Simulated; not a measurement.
Ta(C5H4Me)2(SH)2 (C12H16S2Ta). Charge 0, multiplicity 2. Geometry PBE-D4/def2-SVP, basis def2-TZVP.

```tsv
atom	x (Å)	y (Å)	z (Å)
C1	-1.472	1.616	0.972
C2	-1.427	3.106	0.859
C3	-2.062	0.698	0.034
C4	-1.956	-0.620	0.558
C5	-1.280	-0.538	1.818
C6	-0.983	0.831	2.072
C7	0.726	-1.760	-1.315
C8	-0.141	-2.070	-2.497
C9	1.943	-0.987	-1.337
C10	2.520	-0.991	-0.040
C11	1.665	-1.732	0.829
C12	0.575	-2.228	0.034
S13	0.152	1.593	-1.909
S14	1.868	1.951	0.869
Ta15	0.320	0.152	0.118
H16	-0.491	3.497	1.304
H17	-2.291	3.562	1.390
H18	-1.454	3.420	-0.202
H19	-2.529	0.977	-0.919
H20	-2.316	-1.534	0.072
H21	-1.031	-1.383	2.472
H22	-0.467	1.230	2.953
H23	-1.156	-2.386	-2.187
H24	0.295	-2.893	-3.104
H25	-0.238	-1.177	-3.148
H26	2.340	-0.464	-2.213
H27	3.431	-0.458	0.252
H28	1.836	-1.928	1.894
H29	-0.227	-2.885	0.390
H30	1.445	2.024	-2.008
H31	2.404	1.377	1.990
```

| run | HOMO (eV) | LUMO (eV) |
| --- | --- | --- |
| A | -3.93 | -2.57 |
| B | -6.84 | -0.01 |
| C | -3.66 | -2.82 |
| D | -4.72 | -1.88 |

In the def2 sets Ta takes a core potential; there is no spin–orbit coupling. Single mean-field runs in def2-TZVP are fitted with def2-universal-jkfit.

HOMO and LUMO are taken over both spins.

**Question.** The runs used PBE, PBE0, r2SCAN, ωB97M-V. Estimate which is which.

**Answer.** A r2SCAN (0 % exact exchange); B ωB97M-V (range-separated); C PBE (0 % exact exchange); D PBE0 (25 % exact exchange). Exact exchange lowers occupied and raises empty levels; among semilocal functionals meta-GGAs tend to open the gap a little, and such runs are hard to tell apart. The gap grows from 0.85 eV (PBE) to 6.83 eV (ωB97M-V).

Cost: 4 timed runs behind this (inputs of 31 atoms) took 4.8 to 11 s of wall time each, on one NVIDIA H100 GPU, with 2 threads of AMD EPYC 7R13. Of these: PBE-D4/def2-TZVP single point, 6.5 s; wB97M-V/def2-TZVP single point, 11 s. Launch command: `dft run in.yaml --threads 2 --pin off --events-out ev --progress --plain --max-ram 22528MiB --backend cuda --devices 0, --max-vram 18GiB`. This isn't a like-for-like benchmark. The hosts and some GPUs were shared with other jobs. The program was a development build.
